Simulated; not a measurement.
Relaxation of S2Si3 (start arrangement: zigzag chain, atoms in the order S-Si-S-Si-Si). Method: PBE-D3(BJ)/def2-TZVP, restricted as run.

Input:
```yaml
crystal:
  periodic: [false, false, false]
  atoms:
    - { symbol: S, position_ang: [-0.4333, 0.0, -3.7694] }
    - { symbol: Si, position_ang: [0.6499, 0.0, -1.8847] }
    - { symbol: S, position_ang: [-0.4333, 0.0, 0.0] }
    - { symbol: Si, position_ang: [0.6499, 0.0, 1.8847] }
    - { symbol: Si, position_ang: [-0.4333, 0.0, 3.7694] }
basis:
  gaussian: { orbitals: def2-TZVP }
hamiltonian:
  xc: pbe
  dispersion: d3bj
magnetization:
  spin_polarized: false
relax:
  f_tol: 0.004
  max_steps: 150
  escape_saddle: false
```

Output:

```
[...]
relax step   2: F+E_penalty+E_count = -45282.01490661 eV  Δ(F+E_penalty+E_count) = -3.821e-1 eV  max|allowed force component| = 1.004e0 eV/Å  Δτ_max = 0.1403 Å  (43 SCF iters, accepted)
these checks for a lower state are left out or cut short: starts, cluster_reference, orbital_swaps, neighbouring_geometries, increment
integrals: 0.13 GiB planned
1278 factors; their error is unknown
mean field: 0.71 GiB planned
mean field evaluation 128: about -45281.8154 eV, gradient 9.2e-2 eV
mean field -45281.79452235 eV, -1664.0752555938 hartree, gradient 1.2e-5 eV, S^2 0.000000; 0 other end points of the search recorded, 0 dependent functions left out
the calculation of the forces begins
reference -45281.79455998 eV, -1664.0752569764 hartree; 37, 37 occupied and 148, 148 virtual orbitals, 1278 factors
relax step   3: F+E_penalty+E_count = -45282.04166324 eV  Δ(F+E_penalty+E_count) = -2.676e-2 eV  max|allowed force component| = 6.236e-1 eV/Å  Δτ_max = 0.0564 Å  (41 SCF iters, accepted)
these checks for a lower state are left out or cut short: starts, cluster_reference, orbital_swaps, neighbouring_geometries, increment
integrals: 0.13 GiB planned
1278 factors; their error is unknown
mean field: 0.71 GiB planned
mean field -45281.80597752 eV, -1664.0756765632 hartree, gradient 1.6e-5 eV, S^2 0.000000; 0 other end points of the search recorded, 0 dependent functions left out
the calculation of the forces begins
reference -45281.80601513 eV, -1664.0756779454 hartree; 37, 37 occupied and 148, 148 virtual orbitals, 1278 factors
relax step   4: F+E_penalty+E_count = -45282.05303010 eV  Δ(F+E_penalty+E_count) = -1.137e-2 eV  max|allowed force component| = 1.158e-1 eV/Å  Δτ_max = 0.0167 Å  (39 SCF iters, accepted)
these checks for a lower state are left out or cut short: starts, cluster_reference, orbital_swaps, neighbouring_geometries, increment
integrals: 0.13 GiB planned
1278 factors; their error is unknown
mean field: 0.71 GiB planned
mean field -45281.80697824 eV, -1664.0757133393 hartree, gradient 1.9e-5 eV, S^2 0.000000; 0 other end points of the search recorded, 0 dependent functions left out
the calculation of the forces begins
reference -45281.80701574 eV, -1664.0757147174 hartree; 37, 37 occupied and 148, 148 virtual orbitals, 1278 factors
relax step   5: F+E_penalty+E_count = -45282.05447455 eV  Δ(F+E_penalty+E_count) = -1.444e-3 eV  max|allowed force component| = 1.306e-1 eV/Å  Δτ_max = 0.0372 Å  (39 SCF iters, accepted)
these checks for a lower state are left out or cut short: starts, cluster_reference, orbital_swaps, neighbouring_geometries, increment
integrals: 0.13 GiB planned
1278 factors; their error is unknown
mean field: 0.71 GiB planned
mean field evaluation 160: about -45281.8078 eV, gradient 2.6e-5 eV
mean field -45281.80783949 eV, -1664.0757449896 hartree, gradient 2.6e-5 eV, S^2 0.000000; 0 other end points of the search recorded, 0 dependent functions left out
the calculation of the forces begins
reference -45281.80787696 eV, -1664.0757463665 hartree; 37, 37 occupied and 148, 148 virtual orbitals, 1278 factors
relax step   6: F+E_penalty+E_count = -45282.05539124 eV  Δ(F+E_penalty+E_count) = -9.167e-4 eV  max|allowed force component| = 4.088e-2 eV/Å  Δτ_max = 0.0265 Å  (37 SCF iters, accepted)
these checks for a lower state are left out or cut short: starts, cluster_reference, orbital_swaps, neighbouring_geometries, increment
integrals: 0.13 GiB planned
1278 factors; their error is unknown
mean field: 0.71 GiB planned
mean field -45281.80797315 eV, -1664.0757499016 hartree, gradient 2.5e-5 eV, S^2 0.000000; 0 other end points of the search recorded, 0 dependent functions left out
the calculation of the forces begins
reference -45281.80801064 eV, -1664.0757512792 hartree; 37, 37 occupied and 148, 148 virtual orbitals, 1278 factors
relax step   7: F+E_penalty+E_count = -45282.05565686 eV  Δ(F+E_penalty+E_count) = -2.656e-4 eV  max|allowed force component| = 6.589e-3 eV/Å  Δτ_max = 0.0073 Å  (36 SCF iters, accepted)
these checks for a lower state are left out or cut short: starts, cluster_reference, orbital_swaps, neighbouring_geometries, increment
integrals: 0.13 GiB planned
1278 factors; their error is unknown
mean field: 0.71 GiB planned
mean field -45281.80783718 eV, -1664.0757449045 hartree, gradient 2.5e-5 eV, S^2 0.000000; 0 other end points of the search recorded, 0 dependent functions left out
the calculation of the forces begins
reference -45281.80787467 eV, -1664.0757462824 hartree; 37, 37 occupied and 148, 148 virtual orbitals, 1278 factors
relax step   8: F+E_penalty+E_count = -45282.05578138 eV  Δ(F+E_penalty+E_count) = -1.245e-4 eV  max|allowed force component| = 1.126e-2 eV/Å  Δτ_max = 0.0106 Å  (37 SCF iters, accepted)
these checks for a lower state are left out or cut short: starts, cluster_reference, orbital_swaps, neighbouring_geometries, increment
integrals: 0.13 GiB planned
1278 factors; their error is unknown
mean field: 0.71 GiB planned
mean field -45281.80761123 eV, -1664.0757366012 hartree, gradient 1.4e-5 eV, S^2 0.000000; 0 other end points of the search recorded, 0 dependent functions left out
the calculation of the forces begins
reference -45281.80764873 eV, -1664.0757379793 hartree; 37, 37 occupied and 148, 148 virtual orbitals, 1278 factors
relax step   9: F+E_penalty+E_count = -45282.05589530 eV  Δ(F+E_penalty+E_count) = -1.139e-4 eV  max|allowed force component| = 1.222e-2 eV/Å  Δτ_max = 0.0215 Å  (38 SCF iters, accepted)
these checks for a lower state are left out or cut short: starts, cluster_reference, orbital_swaps, neighbouring_geometries, increment
integrals: 0.13 GiB planned
1278 factors; their error is unknown
mean field: 0.71 GiB planned
mean field evaluation 192: about -45281.7898 eV, gradient 2.5e-5 eV
mean field -45281.78975605 eV, -1664.0750804353 hartree, gradient 2.5e-5 eV, S^2 0.000000; 0 other end points of the search recorded, 0 dependent functions left out
the calculation of the forces begins
reference -45281.78979357 eV, -1664.0750818142 hartree; 37, 37 occupied and 148, 148 virtual orbitals, 1278 factors
relax step  10: F+E_penalty+E_count = -45282.03768832 eV  Δ(F+E_penalty+E_count) = +1.821e-2 eV  max|allowed force component| = 5.708e-1 eV/Å  Δτ_max = 0.0228 Å  (39 SCF iters, rejected (line search))
these checks for a lower state are left out or cut short: starts, cluster_reference, orbital_swaps, neighbouring_geometries, increment
integrals: 0.13 GiB planned
1278 factors; their error is unknown
mean field: 0.71 GiB planned
mean field -45281.80741567 eV, -1664.0757294144 hartree, gradient 2.1e-5 eV, S^2 0.000000; 0 other end points of the search recorded, 0 dependent functions left out
the calculation of the forces begins
reference -45281.80745315 eV, -1664.0757307916 hartree; 37, 37 occupied and 148, 148 virtual orbitals, 1278 factors
relax step  11: F+E_penalty+E_count = -45282.05592694 eV  Δ(F+E_penalty+E_count) = -3.164e-5 eV  max|allowed force component| = 3.981e-3 eV/Å  Δτ_max = 0.0102 Å  (37 SCF iters, accepted)
these checks for a lower state are left out or cut short: starts, cluster_reference, orbital_swaps, neighbouring_geometries, increment
integrals: 0.13 GiB planned
1278 factors; their error is unknown
mean field: 0.72 GiB planned
mean field -45281.80742165 eV, -1664.0757296344 hartree, gradient 2.2e-5 eV, S^2 0.000000; 0 other end points of the search recorded, 0 dependent functions left out
the calculation of the forces begins
reference -45281.80745913 eV, -1664.0757310117 hartree; 37, 37 occupied and 148, 148 virtual orbitals, 1278 factors
relax step  12: F+E_penalty+E_count = -45282.05593350 eV  Δ(F+E_penalty+E_count) = -6.555e-6 eV  max|allowed force component| = 2.655e-3 eV/Å  Δτ_max = 0.0050 Å  (38 SCF iters, accepted)
integrals: 0.13 GiB planned
1278 factors; their error is unknown
mean field: 0.72 GiB planned
mean field evaluation 224: about -45280.3741 eV, gradient 4.0e-2 eV
mean field evaluation 256: about -45281.0156 eV, gradient 7.8e0 eV
mean field -45281.80742165 eV, -1664.0757296344 hartree, gradient 2.2e-5 eV, S^2 0.000000; 8 other end points of the search recorded, 0 dependent functions left out
the calculation of the forces begins
reference -45281.80745913 eV, -1664.0757310117 hartree; 37, 37 occupied and 148, 148 virtual orbitals, 1278 factors
Total energy: -45282.05597098 eV, -1664.0848636534 hartree
Atom 0 at    -0.475759     0.000000    -3.596225 Å, force     0.001524     0.000000     0.002655 eV/Å
Atom 1 at     0.636684    -0.000000    -1.967787 Å, force    -0.001376    -0.000000     0.000133 eV/Å
Atom 2 at    -0.324557    -0.000000     0.045398 Å, force    -0.000252    -0.000000    -0.000445 eV/Å
Atom 3 at     0.700200     0.000000     1.861552 Å, force     0.000350    -0.000000    -0.002628 eV/Å
Atom 4 at    -0.536669    -0.000000     3.657063 Å, force    -0.000245     0.000000     0.000285 eV/Å
Dipole moment:     0.229361    -0.000000     0.424816 e Å
```

Vibrations at the relaxed geometry, end of the output:

```
integrals: 0.13 GiB planned
1278 factors; their error is unknown
mean field: 0.72 GiB planned
mean field -45281.80736401 eV, -1664.0757275159 hartree, gradient 2.3e-6 eV, S^2 0.000000; 0 other end points of the search recorded, 0 dependent functions left out
the calculation of the forces begins
reference -45281.80740150 eV, -1664.0757288935 hartree; 37, 37 occupied and 148, 148 virtual orbitals, 1278 factors
Total energy: -45282.05596937 eV, -1664.0848635945 hartree
Atom 0 at    -0.475759     0.000000    -3.596225 Å, force     0.001474     0.000000     0.002592 eV/Å
Atom 1 at     0.636684     0.000000    -1.967787 Å, force    -0.001315    -0.000000     0.000208 eV/Å
Atom 2 at    -0.324557     0.000000     0.045398 Å, force    -0.000257    -0.000000    -0.000432 eV/Å
Atom 3 at     0.700200     0.000000     1.861552 Å, force     0.000344     0.000000    -0.002669 eV/Å
Atom 4 at    -0.536669     0.000000     3.657062 Å, force    -0.000248     0.000000     0.000301 eV/Å
Dipole moment:     0.229361    -0.000000     0.424817 e Å
Vibrations: 31.00 33.52 77.68 91.50 137.23 293.11 448.92 566.93 675.58 cm⁻¹, zero-point energy 0.146021 eV
```

Outcome: the network of the start is kept, and the end is a bent chain S–Si–S–Si–Si; minimum. The multiplicity was held at 1; other spin states were not compared, and one may lie lower. Another start of this set ends 367.9 kJ/mol lower at this level (three-dimensional, each S bonded to all three Si; C2v). Bonds are judged by distance (1.2 times the sum of covalent radii, 1.32 for bridging hydrogen, 1.5 where pieces are held stiffly; atoms across a flat four-ring of two O, N, S or halogen bridges, and doubly bridged s-block atoms, are not joined).
